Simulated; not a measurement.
Harmonic frequencies (cm⁻¹) at PBE0-D4/def2-TZVP from the program: 36, 81, 93, 111, 174, 248, 292, 571, 678, 689, 777, 865, 1182, 1192, 1224, 1235, 1443, 1445, 1486, 1496, 1501, 3012, 3051, 3078, 3083, 3127, 3147.

Each molecule was computed in one conformer, which needn't be the lowest.

Q: Which molecule is it?
A. `C[CH2][Al]([OH])[F]`
B. `C[CH2][Al]([OH])[F]`
C. `C[O][Al]([OH])[F]`
D. `C[O][Al]([CH3])[F]`

A: D.

Wall-clock times of runs on species here: PBE0-D4/def2-TZVP vibrational analysis (3 runs), 1.7 to 4 min each. They ran on 2 to 4 threads of Arm Neoverse V2 (where recorded). Some shared hosts; development build.
